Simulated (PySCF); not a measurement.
# Excitation energy of Rn⁺ by level of theory

Rn⁺ [Xe] 4f14 5d10 6s2 6p5 (2P) → Rn⁺ [Xe] 4f14 5d10 6s1 6p5 7s1 (4P), as a difference of total energies. Computed with PySCF 2.14 in aug-cc-pVTZ-PP with ECP60MDF (6s5p4d2f, 55 functions), with scalar relativity through the core potential. Correlated levels: valence: 5s2 5p6 5d10 frozen. The calculations carry no spin-orbit coupling.

| method | excitation energy (eV) |
| --- | --- |
| UHF | 26.313 |
| LDA | 25.699 |
| PBE | 25.385 |
| PBE0 | 25.869 |
| r2SCAN | 25.903 |
| r2SCANh | 26.022 |
| BP86 | 25.476 |
| M06 | 25.711 |
| HSE06 | 25.823 |
| MP2 (valence) | 27.671 |
| SCS-MP2 (valence) | 28.079 |

Q: How much does correlation contribute at MP2 (valence)?

A: 27.671 − (26.313) = 1.358 eV, measured against UHF.

The upper state lies above the first ionisation limit, where it may autoionise and the basis confines it. A Rydberg-like electron needs more diffuse functions than a valence basis has.

The promoted electron is Rydberg-like, and one or two diffuse shells describe it only roughly, which tends to raise the upper state.
